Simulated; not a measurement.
Reactions of C3H9InO, SMILES `CC[O][InH][CH3]`.

Gas-phase electronic energies from the program, PBE0-D4/def2-TZVP geometries. CBS: MP2 limit from def2 TZ/QZ plus the TZ coupled-cluster correction, frozen cores. This one scheme is used for every species. DFT in def2-TZVPP. Elements past krypton have def2 core potentials. For Ge, In, Se outer-core shells are correlated without core-valence functions, which leaves a few kJ/mol of doubt a bond. Scalar relativity is left out up to krypton. Each species was taken in one conformer, which may not be the lowest.

```
                                                                               reaction  ωB97X-V (kcal/mol)  CCSD(T)/CBS(def2) (kcal/mol)
`CC[O][InH][CH3]` + `Cl[C]1=[CH][GeH2]1` → `CC[O][In]([CH3])[Cl]` + `[CH]1=[CH][GeH2]1`               -43.0                         -44.6
                            `CC[O][InH][CH3]` + `CCCCO` → `[CH3][InH][CH2]O` + `CCCOCC`                29.1                          31.3
                  `CC[O][InH][CH3]` + `C=CC[SiH3]` → `[CH3][InH][CH2][SiH3]` + `C=COCC`                12.3                          13.7
            `CC[O][InH][CH3]` + `N[SiH2]O[SiH3]` → `[CH3][InH][O][SiH3]` + `CCO[SiH2]N`                -2.6                          -2.3
               `CC[O][InH][CH3]` + `C[Se][SiH](O)F` → `CC[O][InH2]` + `CO[SiH](F)[Se]C`                20.0                          22.8
                             `CC[O][InH][CH3]` + `O[Si]Cl` → `CO[Si]Cl` + `CC[O][InH2]`                17.9                          20.8
                                 `CC[O][InH][CH3]` + CH₃OH → `C[O][InH][CH3]` + ethanol                 0.4                           1.0
                        `CC[O][InH][CH3]` + `BN[SiH2]C` → `BN[SiH](C)C` + `CC[O][InH2]`                -4.4                          -3.0
                                `CC[O][InH][CH3]` + `PBS` → `[CH3][InH][PH2]` + `CCOBS`               -29.0                         -28.0
                           `CC[O][InH][CH3]` + `N[SiH3]` → `[CH3][InH2]` + `CCO[SiH2]N`               -16.9                         -14.8
```

Largest T1 diagnostic: 0.016, for `CC[O][InH2]`.

Wall times of runs on species here (4 to 18 atoms): PBE0-D4/def2-TZVPP single point (28 runs), 0.6 to 6.5 s each on 2 to 4 threads, plus one NVIDIA H100 GPU for 4 of the runs; PBE0-D4/def2-TZVP vibrational analysis (20 runs), 15 s to 5.3 min each on 2 to 4 threads, plus one NVIDIA H100 GPU for 2 of the runs. They ran on various AMD EPYC, Arm Neoverse and Intel Xeon processors (where recorded). Some hosts and some GPUs were shared, so the times are rough. The program was a development build.
